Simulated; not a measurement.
Reactions of `N[CH2][GaH][OH]`.

Gas-phase electronic energies from the program, PBE0-D4/def2-TZVP geometries. CCSD(T)/CBS is the MP2 limit (def2-TZVPP, def2-QZVPP) plus CCSD(T) − MP2 in def2-TZVPP, frozen cores. This one scheme is used for every species. DFT in def2-TZVPP. B3LYP here is the variant with VWN-RPA as its local correlation; programs differ in this. For Ga, Ge outer-core shells are correlated without core-valence functions, which leaves a few kJ/mol of doubt a bond. Scalar relativity is left out up to krypton. Each species was taken in one conformer, which may not be the lowest.

```csv
reaction,B2PLYP (kcal/mol),B3LYP-D4 (kcal/mol),HF/CBS(def2) (kcal/mol),MP2/CBS(def2) (kcal/mol)
`N[CH2][GaH][OH]` + `O=COC=S` → `[OH][GaH][CH]=S` + `NCOC=O`,-6.1,-5.3,-10.5,-6.2
`N[CH2][GaH][OH]` + H₂O → `[OH][GaH][OH]` + CH₃NH₂,-24.1,-22.2,-28.0,-22.2
`N[CH2][GaH][OH]` + `OCO` → `NCOCO` + `[OH][GaH2]`,8.0,7.9,3.6,10.6
`N[CH2][GaH][OH]` + `O[SiH2][GeH3]` → `[OH][GaH][OH]` + `NC[SiH2][GeH3]`,-0.3,0.1,0.2,-1.0
`N[CH2][GaH][OH]` + `N=C[SiH3]` → `NC/N=C/[SiH3]` + `[OH][GaH2]`,1.9,2.0,-1.3,2.8
`N[CH2][GaH][OH]` + `N#COC=O` → `N#[C][GaH][OH]` + `NCOC=O`,-37.0,-34.9,-43.6,-37.3
`N[CH2][GaH][OH]` + `OC[S][GeH3]` → `[OH][GaH][GeH3]` + `NCSCO`,-0.6,-0.8,-0.4,1.0
`N[CH2][GaH][OH]` + `N[SiH2]N[CH2][AlH2]` → `[OH][GaH][CH2][AlH2]` + `NCN[SiH2]N`,-21.6,-20.4,-22.7,-23.4
`N[CH2][GaH][OH]` + `CB(C)F` → `[OH][GaH][F]` + `CB(C)CN`,8.0,8.4,5.8,7.0
```

Task: Give the CCSD(T)/CBS values in the same order. (Estimate.)

Result: the program gave: -7.1, -21.7, 9.4, -0.6, 2.8, -37.4, 0.1, -22.6, 7.9 kcal/mol.

Largest T1 diagnostic: 0.018, for `O=COC=S`.

Wall-clock times of runs on species here (3 to 15 atoms): PBE0-D4/def2-TZVPP single point (25 runs), 0.2 to 7 s each; B3LYP-D4/def2-TZVPP single point (25 runs), 0.25 to 11 s each; PBE0-D4/def2-TZVP relaxation (25 runs), 0.8 to 98 s each; CCSD(T)/def2-TZVPP single point (25 runs), 0.3 s to 13 min each. They ran on 2 to 4 threads of various AMD EPYC, Arm Neoverse and Intel Xeon processors (where recorded). Some hosts were shared, and the program was a development build.
